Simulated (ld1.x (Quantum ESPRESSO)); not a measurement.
**Scattering properties, PAW potential for Ac**

```json
{
  "Element": "actinium",
  "Generator": "ld1.x (Quantum ESPRESSO) 7.5",
  "Type": "PAW",
  "Functional": "PBEsol",
  "Relativity": "fully relativistic",
  "Frozen core": "[Xe] 4f14 5d10 6s2",
  "Valence charge": "9",
  "Reference configuration": "5f0 6p6 6d0 7s0 7p0 (charge +3)",
  "Partial waves": "7s (bound, empty): rcut 2.30, rcutus 2.75 bohr; 7s channel at -0.1 Ry: rcut 2.30, rcutus 2.75 bohr; 6p (bound): rcut 2.55, rcutus 3.50 bohr; 7p (bound, empty): rcut 2.55, rcutus 3.50 bohr; 6d (bound, empty): rcut 2.90, rcutus 3.80 bohr; 6d channel at -0.95 Ry: rcut 2.90, rcutus 3.80 bohr; 5f (bound, empty): rcut 2.20, rcutus 2.50 bohr; 5f channel at -1.15 Ry: rcut 2.20, rcutus 2.50 bohr",
  "Local potential": "all-electron potential smoothed inside 3.05 bohr (lloc = -1)",
  "Core correction": "a·sin(br)/r model core inside 1.20 bohr",
  "Augmentation charge": "BESSEL, radius 2.30 bohr"
}
```

Open shells are filled in proportion to 2j + 1 (rel_dist='average').

The phase is arctan(r·u′/u) with u = r·R(r), unwrapped; energies in Ry, scanned from -5 to 5 Ry. A pole is an energy at which the radial function vanishes at the test radius. The pseudo phase is shifted by a multiple of π to meet the all-electron one at the reference energy, and phase errors are pseudo minus all-electron; the curves can meet again beyond the range given. Levels narrower than the energy grid can be missing from the lists of poles.

**Question.** For each channel, where are the poles, and over which energies does the pseudopotential scatter like the atom?

**Answer.**

```
channel  radius (bohr)  reference energy (Ry)  poles, all-electron       poles, pseudo  unbroken range about the reference energy with phases within 0.05 rad  phase error 1 Ry above the reference energy (rad)
   p1/2           4.08                  -1.18   -3.40, -0.14, 4.06  -3.40, -0.21, 2.51                                                              below 0.3                                             -0.017
   p3/2           4.08                  -1.07    -2.86, 0.29, 4.71   -2.86, 0.14, 2.56                                                              below 0.4                                             -0.019
   d3/2           4.08                  -1.56          -1.35, 1.69  -5.00, -1.35, 1.55                                                           -4.9 to -0.1                                             -0.002
   d5/2           4.08                  -1.51          -1.27, 1.81         -1.27, 1.93                                                              below 3.0                                             +0.000
   f5/2           4.08                  -1.55    -1.52, 0.67, 4.15   -1.52, 0.67, 4.43                                                              below 1.9                                             +0.000
   f7/2           4.08                  -1.51    -1.48, 0.70, 4.20   -1.48, 0.70, 4.45                                                              below 1.9                                             +0.001
```

The ghost test of this file was not conclusive.

Phases in the p1/2 channel:

```json
{"E (Ry)": "-5.00", "all-electron": "1.436", "pseudo": "1.436"}
{"E (Ry)": "-4.74", "all-electron": "1.430", "pseudo": "1.430"}
{"E (Ry)": "-4.48", "all-electron": "1.423", "pseudo": "1.423"}
{"E (Ry)": "-4.22", "all-electron": "1.415", "pseudo": "1.414"}
{"E (Ry)": "-3.96", "all-electron": "1.404", "pseudo": "1.403"}
{"E (Ry)": "-3.70", "all-electron": "1.385", "pseudo": "1.385"}
{"E (Ry)": "-3.44", "all-electron": "1.002", "pseudo": "0.999"}
{"E (Ry)": "-3.18", "all-electron": "-1.742", "pseudo": "-1.743"}
{"E (Ry)": "-2.92", "all-electron": "-1.770", "pseudo": "-1.771"}
{"E (Ry)": "-2.66", "all-electron": "-1.797", "pseudo": "-1.798"}
{"E (Ry)": "-2.40", "all-electron": "-1.831", "pseudo": "-1.833"}
{"E (Ry)": "-2.14", "all-electron": "-1.882", "pseudo": "-1.884"}
{"E (Ry)": "-1.88", "all-electron": "-1.969", "pseudo": "-1.972"}
{"E (Ry)": "-1.62", "all-electron": "-2.156", "pseudo": "-2.160"}
{"E (Ry)": "-1.36", "all-electron": "-2.751", "pseudo": "-2.754"}
{"E (Ry)": "-1.10", "all-electron": "-3.970", "pseudo": "-3.971"}
{"E (Ry)": "-0.84", "all-electron": "-4.429", "pseudo": "-4.433"}
{"E (Ry)": "-0.58", "all-electron": "-4.589", "pseudo": "-4.597"}
{"E (Ry)": "-0.32", "all-electron": "-4.672", "pseudo": "-4.685"}
{"E (Ry)": "-0.06", "all-electron": "-4.727", "pseudo": "-4.749"}
{"E (Ry)": "0.20", "all-electron": "-4.772", "pseudo": "-4.810"}
{"E (Ry)": "0.46", "all-electron": "-4.815", "pseudo": "-4.890"}
{"E (Ry)": "0.72", "all-electron": "-4.865", "pseudo": "-5.049"}
{"E (Ry)": "0.98", "all-electron": "-4.933", "pseudo": "-5.721"}
{"E (Ry)": "1.24", "all-electron": "-5.050", "pseudo": "-7.312"}
{"E (Ry)": "1.50", "all-electron": "-5.332", "pseudo": "-7.634"}
{"E (Ry)": "1.76", "all-electron": "-6.308", "pseudo": "-7.738"}
{"E (Ry)": "2.02", "all-electron": "-7.276", "pseudo": "-7.792"}
{"E (Ry)": "2.28", "all-electron": "-7.554", "pseudo": "-7.829"}
{"E (Ry)": "2.54", "all-electron": "-7.667", "pseudo": "-7.857"}
{"E (Ry)": "2.80", "all-electron": "-7.729", "pseudo": "-7.881"}
{"E (Ry)": "3.06", "all-electron": "-7.768", "pseudo": "-7.905"}
{"E (Ry)": "3.32", "all-electron": "-7.797", "pseudo": "-7.930"}
{"E (Ry)": "3.58", "all-electron": "-7.820", "pseudo": "-7.959"}
{"E (Ry)": "3.84", "all-electron": "-7.839", "pseudo": "-7.998"}
{"E (Ry)": "4.10", "all-electron": "-7.856", "pseudo": "-8.056"}
{"E (Ry)": "4.36", "all-electron": "-7.873", "pseudo": "-8.162"}
{"E (Ry)": "4.62", "all-electron": "-7.889", "pseudo": "-8.437"}
{"E (Ry)": "4.88", "all-electron": "-7.906", "pseudo": "-9.510"}
```

Cost: the run behind this took 4 s (wall time) on one thread (processor not recorded).
